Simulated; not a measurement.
Reactions of CH8AlNSi (`C[SiH](N)[AlH2]`).

Computed with an electronic-structure code on PBE0-D4/def2-TZVP structures; ΔE is electronic, products minus reactants. CCSD(T)/CBS is the MP2 limit (def2-TZVPP, def2-QZVPP) plus CCSD(T) − MP2 in def2-TZVPP, frozen cores. This one scheme is used for every species. Double bonds are as drawn, so ΔE can hold a change between cis and trans. DFT in def2-TZVPP. B3LYP here is the variant with VWN-RPA as its local correlation; programs differ in this. def2 core potentials past Kr. For Ga, Ge, Sb, Te outer-core shells are correlated without core-valence functions, which leaves a few kJ/mol of doubt a bond. Scalar relativity is left out up to krypton. Each species was taken in one conformer, which may not be the lowest.

```
                                                                     reaction  CCSD/CBS(def2) (kJ/mol)  PBE0-D4 (kJ/mol)  MP2/CBS(def2) (kJ/mol)  B3LYP-D4 (kJ/mol)  CCSD(T)/CBS(def2) (kJ/mol)
 `C[SiH](N)[AlH2]` + `OB[CH2][AlH2]` → `C[SiH](N)[CH2][AlH2]` + `O[BH][AlH2]`                       43                50                      42                 45                          42
        `C[SiH](N)[AlH2]` + `O[SiH2]OCS` → `C[SiH](N)CS` + `O[SiH2][O][AlH2]`                     -267              -242                    -281               -255                        -264
  `C[SiH](N)[AlH2]` + `NC/N=C/[SiH3]` → `[AlH2]/[N]=C\[SiH3]` + `C[SiH](N)CN`                     -129              -120                    -139               -135                        -128
                       `C[SiH](N)[AlH2]` + H₂Te → `C[SiH](N)[TeH]` + `[AlH3]`                      -81               -72                     -97                -77                         -82
`C[SiH](N)[AlH2]` + `F[SiH](S)[GeH3]` → `F[SiH]([AlH2])[GeH3]` + `C[SiH](N)S`                      -13               -12                     -12                -12                         -12
                  `C[SiH](N)[AlH2]` + `CB[TeH]` → `CB[Te]C` + `N[SiH2][AlH2]`                       30                35                      27                 32                          29
  `C[SiH](N)[AlH2]` + `[CH3][GaH][Cl]` → `C[SiH](N)[AlH][Cl]` + `[CH3][GaH2]`                      -37               -36                     -38                -36                         -37
 `C[SiH](N)[AlH2]` + `B[SiH2]/C=C/O` → `B[SiH2][SiH](C)N` + `O/C=[CH]\[AlH2]`                      -52               -29                     -30                -56                         -44
       `C[SiH](N)[AlH2]` + `OC[SiH](F)F` → `F[SiH](F)C[O][AlH2]` + `C[SiH2]N`                     -157              -138                    -165               -158                        -155
 `C[SiH](N)[AlH2]` + `[SiH3][NH][SbH2]` → `C[SiH]([AlH2])[SbH2]` + `NN[SiH3]`                      156               122                     155                145                         149
```

Largest T1 diagnostic: 0.015, for `[AlH2]/[N]=C\[SiH3]`.

Wall-clock times of runs on species here (3 to 15 atoms): PBE0-D4/def2-TZVPP single point (31 runs), 0.25 to 5 s each on 2 to 4 threads; CCSD(T)/def2-QZVPP single point (2 runs), 3 to 4.9 s each on 2 threads; B3LYP-D4/def2-TZVPP single point (31 runs), 0.35 to 8 s each on 2 to 4 threads; PBE0-D4/def2-TZVP relaxation (31 runs), 1.1 s to 2.9 min each on 2 to 4 threads; PBE0-D4/def2-TZVP vibrational analysis (17 runs), 1.5 s to 5 min each on 2 to 4 threads; CCSD(T)/def2-TZVPP single point (31 runs), 0.75 s to 19 min each on 2 to 4 threads. They ran on various AMD EPYC, Arm Neoverse and Intel Xeon processors (where recorded). Some hosts were shared, so the times are rough. The program was a development build.
